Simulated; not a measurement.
A geometry optimisation was started from the structure below. [disilazane]+ (intended: bonds 1 H–N, 6 H–Si, 2 N–Si), torsions set: Si1-N2-Si3-H8 = 180 deg, H4-Si1-N2-Si3 = 180 deg.

```xyz
10

Si     1.5208    -0.1601     0.3494
N      0.0865     0.0113    -0.6045
Si    -1.5566     0.2213    -0.1021
H      2.6151    -0.3053    -0.6110
H      1.6433     1.0512     1.1559
H      1.4646    -1.3369     1.2261
H      0.1824    -0.3305    -1.5472
H     -2.4747     0.3265    -1.2433
H     -1.5746     1.4648     0.6689
H     -1.9065    -0.9424     0.7078
```
Charge +1, spin multiplicity 2.

The numbers are results of PBE0/def2-TZVP, unrestricted as run, not measurements.

After 19 energy evaluations the energy has fallen by 0.386 eV and the intended bonds are there. The end point (C2v): probably a shallow saddle point (49i cm⁻¹; another run reaches a lower structure with the same bonds). The set torsions now read 120, -122°. The lowest imaginary mode moves mainly H6, H8, H4, H10, H5.
Displaced along the imaginary mode, the structure relaxes by a further 0.002 eV and now the bonds are those of the previous point (now against before: another conformation, H–Si–N–Si torsions 16/103/139/140° against 1/120/121/122/123°). The end point (C2): minimum. The set torsions now read 140, -103°.

Final geometry:
```xyz
10

Si     1.6051    -0.1019     0.3778
N     -0.0006    -0.4461    -0.3943
Si    -1.6048     0.3650    -0.1462
H      2.2876     0.6244    -0.7267
H      1.3023     0.7353     1.5512
H      2.1935    -1.4295     0.6472
H     -0.0018    -1.2142    -1.0707
H     -2.1993     0.4609    -1.4947
H     -1.2983     1.6365     0.5311
H     -2.2838    -0.6358     0.7203
```

At the end point <S²> = 0.76. Bonds are judged by distance (1.2 times the sum of covalent radii, 1.32 for bridging hydrogen, 1.5 where pieces are held stiffly; atoms across a flat four-ring of two O, N, S or halogen bridges, and doubly bridged s-block atoms, are not joined).

The first relaxation and Hessian took roughly 4 core-minutes.
